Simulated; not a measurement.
Reactions of boron trichloride, BCl3.

Computed with an electronic-structure code on PBE0-D4/def2-TZVP structures; ΔE is electronic, products minus reactants. CCSD(T)/CBS is the MP2 limit (def2-TZVPP, def2-QZVPP) plus CCSD(T) − MP2 in def2-TZVPP, frozen cores. Small cases extrapolate CCSD(T) itself. Functionals use def2-TZVPP. No spin–orbit coupling; open shells (•) take unrestricted orbitals. Spin–orbit coupling would lower the free atoms: a little for B, Cl. Bonds to Br, Se are less sure, by a few kJ/mol each and by 10 to 20 or more in all where they break to atoms, as the def2 sets lack core-valence functions. Scalar relativity is left out up to krypton. Each species was taken in one conformer, which may not be the lowest.

```json
{"reaction": "`ClB(Cl)Cl` + `N=C=O` → `O=C=NB(Cl)Cl` + HCl", "RPA@PBE/def2-TZVPP (kJ/mol)": "-21", "PBE0-D4 (kJ/mol)": "-21", "CCSD(T)/def2-SVP (kJ/mol)": "-24", "CCSD(T)/CBS(def2) (kJ/mol)": "-21"}
{"reaction": "`ClB(Cl)Cl` + H₂O → `OB(Cl)Cl` + HCl", "RPA@PBE/def2-TZVPP (kJ/mol)": "-57", "PBE0-D4 (kJ/mol)": "-53", "CCSD(T)/def2-SVP (kJ/mol)": "-67", "CCSD(T)/CBS(def2) (kJ/mol)": "-54"}
{"reaction": "`ClB(Cl)Cl` + `C[SeH]` → `C[Se]B(Cl)Cl` + HCl", "RPA@PBE/def2-TZVPP (kJ/mol)": "1", "PBE0-D4 (kJ/mol)": "1", "CCSD(T)/def2-SVP (kJ/mol)": "16", "CCSD(T)/CBS(def2) (kJ/mol)": "-3"}
{"reaction": "`ClB(Cl)Cl` + H₂S → `SB(Cl)Cl` + HCl", "RPA@PBE/def2-TZVPP (kJ/mol)": "6", "PBE0-D4 (kJ/mol)": "3", "CCSD(T)/def2-SVP (kJ/mol)": "11", "CCSD(T)/CBS(def2) (kJ/mol)": "4"}
{"reaction": "`ClB(Cl)Cl` + CH₃OH → `COB(Cl)Cl` + HCl", "RPA@PBE/def2-TZVPP (kJ/mol)": "-63", "PBE0-D4 (kJ/mol)": "-58", "CCSD(T)/def2-SVP (kJ/mol)": "-67", "CCSD(T)/CBS(def2) (kJ/mol)": "-63"}
{"reaction": "`ClB(Cl)Cl` → `Cl[B]Cl`• + Cl•", "RPA@PBE/def2-TZVPP (kJ/mol)": "453", "PBE0-D4 (kJ/mol)": "498", "CCSD(T)/def2-SVP (kJ/mol)": "483", "CCSD(T)/CBS(def2) (kJ/mol)": "503"}
{"reaction": "`ClB(Cl)Cl` + HBr → `ClB(Cl)Br` + HCl", "RPA@PBE/def2-TZVPP (kJ/mol)": "9", "PBE0-D4 (kJ/mol)": "11", "CCSD(T)/def2-SVP (kJ/mol)": "20", "CCSD(T)/CBS(def2) (kJ/mol)": "7"}
{"reaction": "`ClB(Cl)Cl` → B• + 3 Cl•", "RPA@PBE/def2-TZVPP (kJ/mol)": "1189", "PBE0-D4 (kJ/mol)": "1391", "CCSD(T)/def2-SVP (kJ/mol)": "1292", "CCSD(T)/CBS(def2) (kJ/mol)": "1352"}
{"reaction": "`ClB(Cl)Cl` + NH₃ → `NB(Cl)Cl` + HCl", "RPA@PBE/def2-TZVPP (kJ/mol)": "-48", "PBE0-D4 (kJ/mol)": "-49", "CCSD(T)/def2-SVP (kJ/mol)": "-51", "CCSD(T)/CBS(def2) (kJ/mol)": "-49"}
{"reaction": "`ClB(Cl)Cl` + H–F → `FB(Cl)Cl` + HCl", "RPA@PBE/def2-TZVPP (kJ/mol)": "-61", "PBE0-D4 (kJ/mol)": "-54", "CCSD(T)/def2-SVP (kJ/mol)": "-68", "CCSD(T)/CBS(def2) (kJ/mol)": "-55"}
```

Largest T1 diagnostic: 0.018, for `N=C=O`.

Extrapolated directly: `ClB(Cl)Cl` + H₂O → `OB(Cl)Cl` + HCl; `ClB(Cl)Cl` → `Cl[B]Cl`• + Cl•; `ClB(Cl)Cl` → B• + 3 Cl•; `ClB(Cl)Cl` + H–F → `FB(Cl)Cl` + HCl.

Wall-clock times of runs on species here (2 to 8 atoms): CCSD(T)/def2-SVP single point (19 runs), 0.1 to 5.5 s each on 2 to 4 threads; PBE0-D4/def2-TZVPP single point (19 runs), 0.15 to 4.5 s each on 2 to 4 threads; CCSD(T)/def2-TZVPP single point (19 runs), 0.25 s to 2.6 min each on 2 to 4 threads, plus one NVIDIA H100 GPU for 3 of the runs; PBE0-D4/def2-TZVP relaxation (19 runs), 0.6 to 45 s each on 2 to 4 threads; MP2/def2-QZVPP single point (7 runs), 6 to 24 s each on 2 to 4 threads; PBE0-D4/def2-TZVP vibrational analysis (19 runs), 0.8 s to 2.5 min each on 2 to 4 threads. They ran on various AMD EPYC and Arm Neoverse processors (where recorded). Some hosts and some GPUs were shared with other jobs. The program was a development build.
